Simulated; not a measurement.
Consider the substitution at a C–S bond: `OB(O)SC(F)(F)F` + CH₃NH₂ → `CNC(F)(F)F` + `OB(O)S`.

Computed with an electronic-structure code on PBE0-D4/def2-TZVP structures; ΔE is electronic, products minus reactants. CBS: MP2 limit from def2 TZ/QZ plus the TZ coupled-cluster correction, frozen cores. DFT in def2-TZVPP. One conformer a species, not always the lowest.

```json
{"level": "PBE-D4", "ΔE (kcal/mol)": "-9.6", "difference from CCSD(T)/CBS": "2.1"}
{"level": "r2SCAN-D4", "ΔE (kcal/mol)": "-11.3", "difference from CCSD(T)/CBS": "0.4"}
{"level": "PBE0-D4", "ΔE (kcal/mol)": "-11.7", "difference from CCSD(T)/CBS": "0.0"}
{"level": "B2PLYP", "ΔE (kcal/mol)": "-12.1", "difference from CCSD(T)/CBS": "-0.4"}
{"level": "PBE0", "ΔE (kcal/mol)": "-12.2", "difference from CCSD(T)/CBS": "-0.5"}
{"level": "HF/def2-TZVPP", "ΔE (kcal/mol)": "-16.8", "difference from CCSD(T)/CBS": "-5.1"}
{"level": "CCSD/def2-TZVPP", "ΔE (kcal/mol)": "-13.7", "difference from CCSD(T)/CBS": "-2.0"}
{"level": "CCSD(T)/def2-TZVPP", "ΔE (kcal/mol)": "-12.9", "difference from CCSD(T)/CBS": "-1.2"}
{"level": "HF/def2-QZVPP", "ΔE (kcal/mol)": "-16.6", "difference from CCSD(T)/CBS": "-4.9"}
{"level": "CCSD/CBS(def2)", "ΔE (kcal/mol)": "-12.6", "difference from CCSD(T)/CBS": "-0.9"}
{"level": "CCSD(T)/CBS", "ΔE (kcal/mol)": "-11.7", "difference from CCSD(T)/CBS": "0"}
```

Largest T1 diagnostic among the species: 0.013.

The D4 term adds +0.9 kcal/mol with B3LYP and +0.5 kcal/mol with PBE0; it sums over pairs of atoms, weighted by their polarisabilities, and B3LYP, whose exchange is more repulsive, gets the larger term. From PBE to PBE0 (25 % exact exchange), in def2-TZVPP and without D4, ΔE moves by −2.1 kcal/mol.

B3LYP here is the variant with VWN-RPA as its local correlation; programs differ in this.

CCSD(T)/CBS has its own doubt, a few kJ/mol and more with outer-core shells, so smaller differences from it don't rank the levels.

Wall-clock times of runs on species here (7 to 10 atoms): PBE-D4/def2-TZVPP single point (4 runs), 1.1 to 7 s each on 2 to 4 threads, plus one NVIDIA H100 GPU for one of the runs; PBE0-D4/def2-TZVP vibrational analysis (3 runs), 25 s to 2.9 min each on 2 to 4 threads. They ran on AMD EPYC 7R13 or Intel Xeon Platinum 8259CL (where recorded). Some hosts and some GPUs were shared, so the times are rough. The program was a development build.
